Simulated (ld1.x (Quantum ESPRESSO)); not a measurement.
# americium (Am): TM pseudisation with BLYP, scalar-relativistic reference atom.

Input for ld1.x (Quantum ESPRESSO) 7.5:

```
&input
   title='Am', zed=95., rel=1, dft='BLYP', iswitch=3,
   config='[Rn] 5f7 6d0 7s0 7p0',
   nld=4, rlderiv=4.25, eminld=-7.0, emaxld=5.0, deld=0.02
 /
 &inputp
   pseudotype=2, tm=.true., lloc=-1, rcloc=1.45,
   nlcc=.true., new_core_ps=.true., rcore=1.50,
   file_pseudopw='Am.UPF', file_wfcaegen='ae.wfc', file_wfcncgen='nc.wfc', file_beta='beta', file_chi='chi'
 /
4
6S  1  0   2.00   0.00  2.45  2.45  0.0
6P  2  1   6.00   0.00  3.00  3.00  0.0
6D  3  2   0.00   0.00  3.90  3.90  0.0
5F  4  3   7.00   0.00  1.75  1.75  0.0
 &test
   configts(1)='5f7 6s2 6p6 6d0 7s0 7p0'
 /
```

Command:

```bash
ld1.x < Am.in > Am.out
```

Output (shortened: banner, matrices, multipoles, cross overlaps and the repeated all-electron block are left out):

```
Program LD1 v.7.5
     --------------------------- All-electron run ----------------------------

     Am
     scalar relativistic calculation

     atomic number is 95.00
     dft =BLYP   lsd =0 sic =0 latt =0  beta=0.20 tr2=1.0E-14
     Exchange-correlation= BLYP
                           (   1   3   1   3   0   0   0)
     mesh =1293 r(mesh) =  99.09937 a.u. xmin = -7.00 dx = 0.01250
     1 Ry =  13.60569312 eV, c = 137.03599908

     n l     nl                  e(Ry)          e(Ha)          e(eV)
     1 0     1S 1( 2.00)     -9237.6854     -4618.8427   -125685.1122
     2 0     2S 1( 2.00)     -1749.3932      -874.6966    -23801.7065
     2 1     2P 1( 6.00)     -1434.9817      -717.4909    -19523.9207
     3 0     3S 1( 2.00)      -446.8907      -223.4453     -6080.2575
     3 1     3P 1( 6.00)      -360.3679      -180.1839     -4903.0544
     4 0     4S 1( 2.00)      -116.6505       -58.3252     -1587.1108
     4 1     4P 1( 6.00)       -88.4520       -44.2260     -1203.4505
     3 2     3D 1(10.00)      -289.4036      -144.7018     -3937.5359
     5 0     5S 1( 2.00)       -26.9447       -13.4724      -366.6015
     5 1     5P 1( 6.00)       -18.0877        -9.0439      -246.0963
     4 2     4D 1(10.00)       -61.4874       -30.7437      -836.5781
     6 0     6S 1( 2.00)        -4.7308        -2.3654       -64.3663
     5 2     5D 1(10.00)        -9.1504        -4.5752      -124.4972
     4 3     4F 1(14.00)       -33.3688       -16.6844      -454.0056
     6 1     6P 1( 6.00)        -2.6694        -1.3347       -36.3193
     5 3     5F 1( 7.00)        -1.1687        -0.5844       -15.9015
     6 2     6D 1( 0.00)        -0.9711        -0.4855       -13.2124
     7 0     7S 1( 0.00)        -1.1027        -0.5513       -15.0025
     7 1     7P 1( 0.00)        -0.7330        -0.3665        -9.9733

     final scf error:  9.4E-15 reached in  34 iterations

     Etot =  -60782.140338 Ry,  -30391.070169 Ha, -826983.148797 eV

     Ekin =   72647.898633 Ry,   36323.949317 Ha,  988425.014833 eV
     Encl = -154848.962197 Ry,  -77424.481099 Ha,-2106827.460071 eV
     Eh   =   22421.862938 Ry,   11210.931469 Ha,  305064.986382 eV
     Exc  =   -1002.939712 Ry,    -501.469856 Ha,  -13645.689941 eV

     normalization and overlap integrals

     s(1S/1S) =  1.000000  <r> =   0.0130  <r2> =    0.0002  r(max) =   0.0076
     s(2S/2S) =  1.000000  <r> =   0.0545  <r2> =    0.0035  r(max) =   0.0460
     s(2P/2P) =  1.000000  <r> =   0.0513  <r2> =    0.0032  r(max) =   0.0396
     s(3S/3S) =  1.000000  <r> =   0.1408  <r2> =    0.0227  r(max) =   0.1298
     s(3P/3P) =  1.000000  <r> =   0.1459  <r2> =    0.0247  r(max) =   0.1331
     s(4S/4S) =  1.000000  <r> =   0.3038  <r2> =    0.1041  r(max) =   0.2890
     s(4P/4P) =  1.000000  <r> =   0.3289  <r2> =    0.1227  r(max) =   0.3115
     s(3D/3D) =  1.000000  <r> =   0.1329  <r2> =    0.0206  r(max) =   0.1090
     s(5S/5S) =  1.000000  <r> =   0.6256  <r2> =    0.4373  r(max) =   0.5967
     s(5P/5P) =  1.000000  <r> =   0.7065  <r2> =    0.5601  r(max) =   0.6677
     s(4D/4D) =  1.000000  <r> =   0.3406  <r2> =    0.1334  r(max) =   0.3154
     s(6S/6S) =  1.000000  <r> =   1.3843  <r2> =    2.1421  r(max) =   1.2632
     s(5D/5D) =  1.000000  <r> =   0.8245  <r2> =    0.7721  r(max) =   0.7472
     s(4F/4F) =  1.000000  <r> =   0.3339  <r2> =    0.1300  r(max) =   0.2715
     s(6P/6P) =  1.000000  <r> =   1.7340  <r2> =    3.3863  r(max) =   1.5237
     s(5F/5F) =  1.000000  <r> =   1.3284  <r2> =    2.2055  r(max) =   0.9595
     s(6D/6D) =  1.000000  <r> =   2.7844  <r2> =    8.9232  r(max) =   2.2731
     s(7S/7S) =  1.000000  <r> =   3.4420  <r2> =   13.1738  r(max) =   3.1069
     s(7P/7P) =  1.000000  <r> =   4.4261  <r2> =   21.8297  r(max) =   4.0395

     ------------------------ End of All-electron run ------------------------

     --------------------- Generating NC pseudopotential ---------------------

      Generating local potential from pseudized AE potential:
      Matching radius rcloc =   1.4500

      Local pseudo, rcloc= 1.449 Estimated cut-off energy=    11.67 Ry

      Computing core charge for nlcc:

       r > 1.50 : true rho core
      Core charge pseudized with two Bessel functions
      Integrated core pseudo-charge :   9.84

      Wfc   6S  rcut= 2.450  Using Troullier-Martins method

      Wfc   6P  rcut= 2.993  Using Troullier-Martins method

      Wfc   6D  rcut= 3.940  Using Troullier-Martins method

      Wfc   5F  rcut= 1.770  Using Troullier-Martins method

     ------------------- End of pseudopotential generation -------------------

     Computing logarithmic derivative in   4.27333

       Warning: n=2, l=0 expected 1 nodes, found 2
       Setting wfc to zero for this iteration
       (This warning will only be printed once per wavefunction)

       Warning: n=3, l=1 expected 1 nodes, found 2
       Setting wfc to zero for this iteration
       (This warning will only be printed once per wavefunction)

     Computing logarithmic derivative in   4.27333
     Computing the partial wave expansion
     R is outside the sphere for l=    0 j= 0.00
     R is outside the sphere for l=    1 j= 0.00
     R is outside the sphere for l=    2 j= 0.00
     R is outside the sphere for l=    3 j= 0.00

     ---------------------- Testing the pseudopotential ----------------------

     Am
     scalar relativistic calculation

     atomic number is 95.00   valence charge is 17.00
     dft =BLYP   lsd =0 sic =0 latt =0  beta=0.20 tr2=1.0E-14
     mesh =1293 r(mesh) =  99.09937 xmin = -7.00 dx = 0.01250

     n l     nl             e AE (Ry)        e PS (Ry)    De AE-PS (Ry)
     4 3     5F   1( 7.00)       -1.16874       -1.16873       -0.00000
     1 0     6S   1( 2.00)       -4.73084       -4.73084       -0.00000
     2 1     6P   1( 6.00)       -2.66942       -2.66942       -0.00000
     3 2     6D   1( 0.00)       -0.97109       -0.97109        0.00000
     2 0     7S   1( 0.00)       -1.10267       -1.10267        0.00000
     3 1     7P   1( 0.00)       -0.73303       -0.73303        0.00000

     eps = 9.0E-15  iter = 20

     Etot =  -60782.140338 Ry,  -30391.070169 Ha, -826983.148797 eV
     Etotps =  -184.870644 Ry,     -92.435322 Ha,   -2515.293250 eV

     Ekin =     102.288786 Ry,      51.144393 Ha,    1391.709835 eV
     Encl =    -392.264830 Ry,    -196.132415 Ha,   -5337.034896 eV
     Ehrt =     136.854672 Ry,      68.427336 Ha,    1862.002664 eV
     Ecxc =     -40.601188 Ry,     -20.300594 Ha,    -552.407307 eV
     (Ecc =     -17.763736 Ry,      -8.881868 Ha,    -241.687938 eV)
     Epseu=       8.851916 Ry,       4.425958 Ha,     120.436454 eV

     ---------------------- End of pseudopotential test ----------------------
```

Note: ghost states, extra bound levels that the all-electron valence spectrum of the same l lacks: s at -108.1 eV, p at -18.9 eV. A true bound ghost makes a file unfit for plane-wave use.

Generation and configuration tests took about 4.8 s on one core of a shared server CPU.

Transferability test of the new file with ld1.x, input:

```
&input
   title='Am', zed=95., rel=1, dft='BLYP', iswitch=2,
   config='[Rn] 5f7 6d0 7s0 7p0'
 /
 &test
   file_pseudo='Am.UPF', nconf=8,
   configts(1)='5f7 6s2 6p6 6d0 7s0 7p0',
   configts(2)='5f7 6s2 6p6 6d0 7s2 7p0',
   configts(3)='5f7 6s2 6p6 6d0 7s1 7p0',
   configts(4)='5f6 6s2 6p6 6d0 7s0 7p0',
   configts(5)='5f6 6s2 6p6 6d0 7s2 7p0',
   configts(6)='5f7 6s2 6p6 6d0 7s1 7p1',
   configts(7)='5f6 6s2 6p6 6d1 7s2 7p0',
   configts(8)='5f8 6s2 6p6 6d0 7s0 7p0'
 /
```

```bash
ld1.x < Am.test.in > Am.test.out
```

Pseudopotential blocks of its output, shortened (energy terms left out; the distinct warnings before each block abridged to one line each):

```
     Warning: n=2, l=0 expected 1 nodes, found 2
     Warning: n=3, l=1 expected 1 nodes, found 2
     ---------------------- Testing the pseudopotential ----------------------

     n l     nl             e AE (Ry)        e PS (Ry)    De AE-PS (Ry)
     4 3     5F   1( 7.00)       -1.16874       -1.16873       -0.00000
     1 0     6S   1( 2.00)       -4.73084       -4.73084       -0.00000
     2 1     6P   1( 6.00)       -2.66942       -2.66942       -0.00000
     3 2     6D   1( 0.00)       -0.97109       -0.97109        0.00000
     2 0     7S   1( 0.00)       -1.10267       -1.10267        0.00000
     3 1     7P   1( 0.00)       -0.73303       -0.73303        0.00000

     eps = 8.8E-15  iter = 31

     Etot =  -60782.140338 Ry,  -30391.070169 Ha, -826983.148801 eV
     Etotps =  -184.870646 Ry,     -92.435323 Ha,   -2515.293277 eV

     ---------------------- End of pseudopotential test ----------------------

          BEWARE! Errors in PS-KS equations
     Warning: n=1, l=0 expected 0 nodes, found 1
     Warning: n=2, l=1 expected 0 nodes, found 1
     Warning: n=3, l=2 expected 0 nodes, found 1
     ---------------------- Testing the pseudopotential ----------------------

     n l     nl             e AE (Ry)        e PS (Ry)    De AE-PS (Ry)
     4 3     5F   1( 7.00)       -0.16914       -1.16873        0.99960  !
     1 0     6S   1( 2.00)       -3.72145       -4.73084        1.00939  !
     2 1     6P   1( 6.00)       -1.66440       -2.66942        1.00501  !
     3 2     6D   1( 0.00)       -0.07793       -0.07793        0.00000
     2 0     7S   1( 2.00)       -0.27797       -0.27797        0.00000
     3 1     7P   1( 0.00)       -0.06224       -0.06224        0.00000

     eps = 7.2E-15  iter = 30

     Etot =  -60783.489864 Ry,  -30391.744932 Ha, -827001.510035 eV
     Etotps =  -185.426591 Ry,     -92.713296 Ha,   -2522.857297 eV
     dEtot_ae =      -1.349526 Ry
     dEtot_ps =      -0.555945 Ry,   Delta E=      -0.793581 Ry

     ---------------------- End of pseudopotential test ----------------------

          BEWARE! Errors in PS-KS equations
     ---------------------- Testing the pseudopotential ----------------------

     n l     nl             e AE (Ry)        e PS (Ry)    De AE-PS (Ry)
     4 3     5F   1( 7.00)       -0.63331       -1.16873        0.53543  !
     1 0     6S   1( 2.00)       -4.18984       -4.73084        0.54100  !
     2 1     6P   1( 6.00)       -2.13233       -2.66942        0.53709  !
     3 2     6D   1( 0.00)       -0.49217       -0.49217        0.00000
     2 0     7S   1( 1.00)       -0.66776       -0.66776        0.00000
     3 1     7P   1( 0.00)       -0.37472       -0.37472        0.00000

     eps = 9.6E-15  iter = 74

     Etot =  -60783.021981 Ry,  -30391.510990 Ha, -826995.144160 eV
     Etotps =  -185.538404 Ry,     -92.769202 Ha,   -2524.378593 eV
     dEtot_ae =      -0.881643 Ry
     dEtot_ps =      -0.667758 Ry,   Delta E=      -0.213884 Ry

     ---------------------- End of pseudopotential test ----------------------

          Warning: convergence not achieved
     ---------------------- Testing the pseudopotential ----------------------

     n l     nl             e AE (Ry)        e PS (Ry)    De AE-PS (Ry)
     4 3     5F   1( 6.00)       -2.15664       -2.12304       -0.03360  !
     1 0     6S   1( 2.00)       -5.70169       -5.68632       -0.01537  !
     2 1     6P   1( 6.00)       -3.56622       -3.56069       -0.00553  !
     3 2     6D   1( 0.00)       -1.68939       -1.68271       -0.00669  !
     2 0     7S   1( 0.00)       -1.70603       -1.70603        0.00000
     3 1     7P   1( 0.00)       -1.23386       -1.23386        0.00000

     eps = 4.5E-14  iter =201

     Etot =  -60780.485993 Ry,  -30390.242997 Ha, -826960.640291 eV
     Etotps =  -183.233411 Ry,     -91.616705 Ha,   -2493.017556 eV
     dEtot_ae =       1.654345 Ry
     dEtot_ps =       1.637235 Ry,   Delta E=       0.017110 Ry

     ---------------------- End of pseudopotential test ----------------------

          Warning: convergence not achieved
     Warning: n=4, l=3 expected 0 nodes, found 1
     ---------------------- Testing the pseudopotential ----------------------

     n l     nl             e AE (Ry)        e PS (Ry)    De AE-PS (Ry)
     4 3     5F   1( 6.00)       -0.98632       -2.12304        1.13671  !
     1 0     6S   1( 2.00)       -4.52630       -5.68632        1.16002  !
     2 1     6P   1( 6.00)       -2.40654       -3.56069        1.15414  !
     3 2     6D   1( 0.00)       -0.63254       -0.63254        0.00000
     2 0     7S   1( 2.00)       -0.75729       -0.75729        0.00000
     3 1     7P   1( 0.00)       -0.42385       -0.42385        0.00000

     eps = 1.4E-13  iter =201

     Etot =  -60782.925700 Ry,  -30391.462850 Ha, -826993.834197 eV
     Etotps =  -184.747994 Ry,     -92.373997 Ha,   -2513.624516 eV
     dEtot_ae =      -0.785362 Ry
     dEtot_ps =       0.122652 Ry,   Delta E=      -0.908014 Ry

     ---------------------- End of pseudopotential test ----------------------

          BEWARE! Errors in PS-KS equations
     ---------------------- Testing the pseudopotential ----------------------

     n l     nl             e AE (Ry)        e PS (Ry)    De AE-PS (Ry)
     4 3     5F   1( 7.00)       -0.28646       -1.16873        0.88227  !
     1 0     6S   1( 2.00)       -3.84178       -4.73084        0.88905  !
     2 1     6P   1( 6.00)       -1.78423       -2.66942        0.88518  !
     3 2     6D   1( 0.00)       -0.16591       -0.16591        0.00000
     2 0     7S   1( 1.00)       -0.35409       -0.35409        0.00000
     3 1     7P   1( 1.00)       -0.11163       -0.11163        0.00000

     eps = 1.4E-15  iter = 54

     Etot =  -60783.261066 Ry,  -30391.630533 Ha, -826998.397075 eV
     Etotps =  -185.336359 Ry,     -92.668179 Ha,   -2521.629619 eV
     dEtot_ae =      -1.120727 Ry
     dEtot_ps =      -0.465712 Ry,   Delta E=      -0.655015 Ry

     ---------------------- End of pseudopotential test ----------------------

          BEWARE! Errors in PS-KS equations
     ---------------------- Testing the pseudopotential ----------------------

     n l     nl             e AE (Ry)        e PS (Ry)    De AE-PS (Ry)
     4 3     5F   1( 6.00)       -0.42196       -0.00171       -0.42025  !
     1 0     6S   1( 2.00)       -3.95642       -0.05939       -3.89703  !
     2 1     6P   1( 6.00)       -1.84578       -0.14679       -1.69899  !
     3 2     6D   1( 1.00)       -0.14392       -0.04391       -0.10002  !
     2 0     7S   1( 2.00)       -0.31823       -0.02864       -0.28959  !
     3 1     7P   1( 0.00)       -0.07504       -0.07504        0.00000

     eps = 7.4E-15  iter = 57

     Etot =  -60783.303614 Ry,  -30391.651807 Ha, -826998.975969 eV
     Etotps =   -18.874711 Ry,      -9.437356 Ha,    -256.803532 eV
     dEtot_ae =      -1.163275 Ry
     dEtot_ps =     165.995935 Ry,   Delta E=    -167.159210 Ry

     ---------------------- End of pseudopotential test ----------------------

          ---------------------- Testing the pseudopotential ----------------------

     n l     nl             e AE (Ry)        e PS (Ry)    De AE-PS (Ry)
     4 3     5F   1( 8.00)       -0.35823       -0.36335        0.00512  !
     1 0     6S   1( 2.00)       -3.91565       -3.91300       -0.00265
     2 1     6P   1( 6.00)       -1.90484       -1.90070       -0.00414
     3 2     6D   1( 0.00)       -0.37978       -0.37863       -0.00116
     2 0     7S   1( 0.00)       -0.58701       -0.58701        0.00000
     3 1     7P   1( 0.00)       -0.32577       -0.32577        0.00000

     eps = 9.7E-15  iter =136

     Etot =  -60782.886302 Ry,  -30391.443151 Ha, -826993.298152 eV
     Etotps =  -185.618978 Ry,     -92.809489 Ha,   -2525.474851 eV
     dEtot_ae =      -0.745964 Ry
     dEtot_ps =      -0.748332 Ry,   Delta E=       0.002368 Ry

     ---------------------- End of pseudopotential test ----------------------
```
